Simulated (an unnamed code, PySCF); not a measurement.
System: BiI, charge 0, multiplicity 3. 
Geometry from a B3LYP-D3(BJ)/def2-TZVP (unnamed code) optimisation:
SMILES: [I][Bi]
```xyz
2

Bi     0.0000     0.0000    -1.0918
I      0.0000     0.0000     1.7097
```
Charge 0, spin multiplicity 3.

Dipole moments at this geometry, in debye (magnitudes).

```tsv
level	program	dipole (D)
HF/def2-TZVPD	PySCF	3.11
r2SCAN0/def2-TZVPD	unnamed code	2.53
PW6B95/def2-TZVPD	PySCF	2.41
HSE06/def2-TZVPD	unnamed code	?
CCSD(T)/def2-SVPD	unnamed code	?
```

Q: Some entries are withheld; supply them.

A: 
- HSE06/def2-TZVPD, dipole (D): 2.42
- CCSD(T)/def2-SVPD, dipole (D): 2.55
